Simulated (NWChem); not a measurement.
|  | SMILES | formula | geometry optimised at |
|---|---|---|---|
| A | C=C=CB(F)F | C3H3BF2 | PBE-D3(BJ)/def2-SVP |
| B | C[O][Be][Cl] | CH3BeClO | B3LYP/6-31G* (spherical d) |
| C | [SeH]Br | HSeBr | PBE0-D3(BJ)/def2-TZVP |
| D | [F][In]([Cl])[Cl] | InCl2F | PBE-D3(BJ)/def2-SVP |

Question: Rank by dipole moment, lowest first, as NWChem gives it at OLYP/def2-SVP; def2 core potentials past Kr. Flexible species stand in one conformer each, which need not be the lowest.

Answer: D (0.74 D), C (1.17 D), A (2.01 D), B (2.55 D)
